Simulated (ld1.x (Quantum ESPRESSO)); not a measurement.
**curium (Cm) TM: all-electron and pseudo phase curves**

* Element: curium (Cm)
* Generator: ld1.x (Quantum ESPRESSO) 7.5
* Type: norm-conserving Troullier–Martins (Kleinman–Bylander form)
* Functional: PBE
* Relativity: scalar-relativistic
* Frozen core: [Xe] 4f14 5d10
* Valence charge: 18
* Reference configuration: 5f7 6s2 6p6 6d1 7s2 7p0
* Partial waves: 6s (bound): rc 2.40 bohr; 6d (bound): rc 3.55 bohr; 5f (bound): rc 1.45 bohr; 6p (bound): rc 1.60 bohr
* Local potential: the p channel
* Core correction: none

Occupied shells without a wave of their own: 7s. They enter only through the test configuration that unscreens the potential.

The phase is arctan(r·u′/u) with u = r·R(r), unwrapped; energies in Ry, scanned from -6 to 5 Ry. A pole is an energy at which the radial function vanishes at the test radius. The pseudo phase is shifted by a multiple of π to meet the all-electron one at the reference energy, and phase errors are pseudo minus all-electron; the curves can meet again beyond the range given. Levels narrower than the energy grid can be missing from the lists of poles.

```csv
channel,radius (bohr),reference energy (Ry),"poles, all-electron","poles, pseudo",unbroken range about the reference energy with phases within 0.05 rad,phase error 1 Ry above the reference energy (rad)
s,3.83,-4.12,"-4.11, 0.52, 4.84","-4.11, 0.28, 3.63",below -0.8,-0.000
p,3.83,-1.91,"-1.88, 1.61","-1.88, 1.58",below 3.1,-0.000
d,3.83,-0.15,"0.19, 3.37","0.19, 3.28",below 1.4,-0.003
f,3.83,-0.50,"-0.48, 2.19","-0.48, 2.24",below 3.3,+0.004
```

The potential misses its own reference levels by up to 0.7 eV.

Phases in the f channel:

| E (Ry) | all-electron | pseudo |
| --- | --- | --- |
| -6.00 | 1.467 | 1.467 |
| -5.74 | 1.465 | 1.465 |
| -5.48 | 1.463 | 1.463 |
| -5.22 | 1.460 | 1.460 |
| -4.96 | 1.458 | 1.458 |
| -4.70 | 1.455 | 1.455 |
| -4.44 | 1.452 | 1.452 |
| -4.18 | 1.448 | 1.448 |
| -3.92 | 1.445 | 1.445 |
| -3.66 | 1.441 | 1.441 |
| -3.40 | 1.436 | 1.436 |
| -3.14 | 1.431 | 1.431 |
| -2.88 | 1.426 | 1.426 |
| -2.62 | 1.420 | 1.420 |
| -2.36 | 1.413 | 1.413 |
| -2.10 | 1.405 | 1.405 |
| -1.84 | 1.395 | 1.395 |
| -1.58 | 1.384 | 1.384 |
| -1.32 | 1.370 | 1.370 |
| -1.06 | 1.352 | 1.352 |
| -0.80 | 1.324 | 1.324 |
| -0.54 | 1.140 | 1.140 |
| -0.28 | -1.833 | -1.833 |
| -0.02 | -1.897 | -1.897 |
| 0.24 | -1.985 | -1.984 |
| 0.50 | -2.151 | -2.147 |
| 0.76 | -2.576 | -2.559 |
| 1.02 | -3.607 | -3.571 |
| 1.28 | -4.266 | -4.248 |
| 1.54 | -4.501 | -4.489 |
| 1.80 | -4.614 | -4.605 |
| 2.06 | -4.684 | -4.676 |
| 2.32 | -4.738 | -4.728 |
| 2.58 | -4.787 | -4.774 |
| 2.84 | -4.840 | -4.821 |
| 3.10 | -4.910 | -4.879 |
| 3.36 | -5.030 | -4.967 |
| 3.62 | -5.329 | -5.139 |
| 3.88 | -6.418 | -5.665 |
| 4.14 | -7.336 | -6.939 |
| 4.40 | -7.582 | -7.453 |
| 4.66 | -7.685 | -7.620 |
| 4.92 | -7.742 | -7.700 |

The calculation behind this needed 4.3 s on one thread (processor not recorded).
